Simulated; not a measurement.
Reactions of FGeH$_{3}$S (`[F][GeH2][SH]`).

Gas-phase electronic energies from the program, PBE0-D4/def2-TZVP geometries. CCSD(T)/CBS is the MP2 limit (def2-TZVPP, def2-QZVPP) plus CCSD(T) − MP2 in def2-TZVPP, frozen cores. This one scheme is used for every species. DFT in def2-TZVPP. Elements past krypton have def2 core potentials. For Br, Cd, Ga, Ge, I outer-core shells are correlated without core-valence functions, which leaves a few kJ/mol of doubt a bond. Scalar relativity is left out up to krypton. One conformer a species, not always the lowest.

```
                                                                         reaction  CCSD(T)/CBS(def2) (kJ/mol)
            `[F][GeH2][SH]` + `CC(Cl)[SiH2]N` → `C[CH](Cl)[GeH2][F]` + `N[SiH2]S`                          -6
                       `[F][GeH2][SH]` + `BCC(C)C` → `B[CH2][GeH2][F]` + `CC(C)S`                          40
`[F][GeH2][SH]` + `[OH][GeH2][O][SiH3]` → `[SiH3][O][GeH2][SH]` + `[OH][GeH2][F]`                           ?
            `[F][GeH2][SH]` + `[OH][GaH][Br]` → `[F][GeH2][Br]` + `[OH][GaH][SH]`                          12
    `[F][GeH2][SH]` + `O[SiH2][SiH2]CF` → `[OH][GeH]([F])[SH]` + `FC[SiH2][SiH3]`                          30
                                    `[F][GeH2][SH]` + HCl → `[F][GeH2][Cl]` + H₂S                         -23
                                   `[F][GeH2][SH]` + H₂S → `[SH][GeH2][SH]` + H–F                           ?
              `[F][GeH2][SH]` + `C[O][Cd][OH]` → `C[O][GeH2][SH]` + `[OH][Cd][F]`                           ?
                       `[F][GeH2][SH]` + `CC(F)I` → `[CH3][GeH]([F])[SH]` + `FCI`                         -24
       `[F][GeH2][SH]` + `FC(F)(F)[SiH2]Cl` → `[F][GeH2][C](F)(F)F` + `S[SiH2]Cl`                           3
```

**Question.** Fill in the missing values. (Best estimate.)

**Answer.** The calculation gave: `[F][GeH2][SH]` + `[OH][GeH2][O][SiH3]` → `[SiH3][O][GeH2][SH]` + `[OH][GeH2][F]`: -2.7 kJ/mol; `[F][GeH2][SH]` + H₂S → `[SH][GeH2][SH]` + H–F: +10.9 kJ/mol; `[F][GeH2][SH]` + `C[O][Cd][OH]` → `C[O][GeH2][SH]` + `[OH][Cd][F]`: -14.3 kJ/mol.

Largest T1 diagnostic: 0.017, for `[OH][Cd][F]`.

Wall-clock times of runs on species here (2 to 16 atoms): CCSD(T)/def2-QZVPP single point (4 runs), 0.75 to 8 s each on 2 threads, plus one NVIDIA H100 GPU for one of the runs; MP2/def2-QZVPP single point (26 runs), 3.1 to 40 s each on 2 to 4 threads, plus one NVIDIA H100 GPU for 2 of the runs; PBE0-D4/def2-TZVP relaxation (30 runs), 0.6 to 58 s each on 2 to 4 threads, plus one NVIDIA H100 GPU for 2 of the runs; PBE0-D4/def2-TZVP vibrational analysis (22 runs), 1.2 s to 4.3 min each on 2 to 4 threads. They ran on various AMD EPYC, Arm Neoverse and Intel Xeon processors (where recorded). Some hosts and some GPUs were shared with other jobs. The program was a development build.
